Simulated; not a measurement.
Consider the silylene formation by 1,1-elimination: `B[SiH2][SiH](C)F` → `B[SiH2]C` + `F[SiH]`.

Computed with an electronic-structure code on PBE0-D4/def2-TZVP structures; ΔE is electronic, products minus reactants. CCSD(T)/CBS adds triple-zeta CCSD(T) − MP2 to the extrapolated MP2 energy (def2 sets, frozen cores). This one scheme is used for every species. DFT in def2-TZVPP. B3LYP here is the variant with VWN-RPA as its local correlation; programs differ in this. Each species was taken in one conformer, which may not be the lowest.

(1) Is it downhill or uphill in electronic energy at CCSD(T)/CBS, and by how much? (Estimate.)

(2) What do these levels give: LDA (SPW92), B3LYP-D4, B2PLYP, r2SCAN, MP2/def2-TZVPP, SCS-MP2/def2-TZVPP? (Estimate.)

Largest T1 diagnostic among the species: 0.015.

Results:

(1) Computed: Uphill: ΔE = +217.1 kJ/mol.

(2) The calculation gave: LDA (SPW92) 253.0, B3LYP-D4 213.3, B2PLYP 208.1, r2SCAN 241.2, MP2/def2-TZVPP 223.3, SCS-MP2/def2-TZVPP 209.9 kJ/mol.

At CCSD(T), def2-SVP lies −16.9 kJ/mol from the extrapolated value and def2-TZVPP −6.2 kJ/mol. From PBE to PBE0 (25 % exact exchange), in def2-TZVPP and without D4, ΔE moves by +8.4 kJ/mol.

Wall times of runs on species here (3 to 13 atoms): CCSD(T)/def2-SVP single point (3 runs), 0.2 to 5.5 s each; PBE0-D4/def2-TZVP vibrational analysis (3 runs), 3.7 s to 2.6 min each. They ran on 2 to 4 threads of AMD EPYC 7B13 or Arm Neoverse V2 (where recorded). Some hosts were shared, so the times are rough. The program was a development build.
